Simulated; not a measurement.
The numbers below are computed, except where a source is named.
Species: Pu32+. Configuration: [Kr] 4d10 4f14 5s2. Code: a radial shooting solver on a logarithmic mesh with Libxc functionals. Model: scalar-relativistic Kohn-Sham, PBE, spin-polarised, spherical densities, point nucleus.

Unscreened Slater integrals over Kohn-Sham orbitals (cm^-1). They are taken over the spin-up orbitals. Empty in this configuration: 5p.

\begin{tabular}{lr}
integral & value \\ \hline
F0(5s,5s) & 334870 \\
F0(5s,4f) & 400630 \\
G3(5s,4f) & 46972 \\
F0(5s,4d) & 398160 \\
G2(5s,4d) & 48444 \\
F0(5s,4p) & 400370 \\
G1(5s,4p) & 39946 \\
F0(5s,5p) & 320830 \\
G1(5s,5p) & 213340 \\
F0(4f,4f) & 607580 \\
F2(4f,4f) & 317590 \\
F4(4f,4f) & 206130 \\
F6(4f,4f) & 150440 \\
F0(4f,4d) & 589500 \\
F2(4f,4d) & 294290 \\
F4(4f,4d) & 191100 \\
G1(4f,4d) & 316690 \\
G3(4f,4d) & 213080 \\
G5(4f,4d) & 154920 \\
F0(4f,4p) & 597600 \\
F2(4f,4p) & 302800 \\
G2(4f,4p) & 250810 \\
G4(4f,4p) & 180670 \\
F0(4f,5p) & 376270 \\
F2(4f,5p) & 126400 \\
G2(4f,5p) & 38467 \\
G4(4f,5p) & 36372 \\
F0(4d,4d) & 581340 \\
F2(4d,4d) & 296840 \\
F4(4d,4d) & 200920 \\
F0(4d,4p) & 588340 \\
F2(4d,4p) & 302330 \\
G1(4d,4p) & 380190 \\
G3(4d,4p) & 241360 \\
F0(4d,5p) & 374150 \\
F2(4d,5p) & 129820 \\
G1(4d,5p) & 36846 \\
G3(4d,5p) & 37808 \\
F0(4p,4p) & 596840 \\
F2(4p,4p) & 311500 \\
F0(4p,5p) & 376110 \\
F2(4p,5p) & 127530 \\
G0(4p,5p) & 27590 \\
G2(4p,5p) & 36045 \\
F0(5p,5p) & 309110 \\
F2(5p,5p) & 166110 \\
\end{tabular}

Run time: the calculation behind this needed 0.34 s of wall time on one thread (processor not recorded).
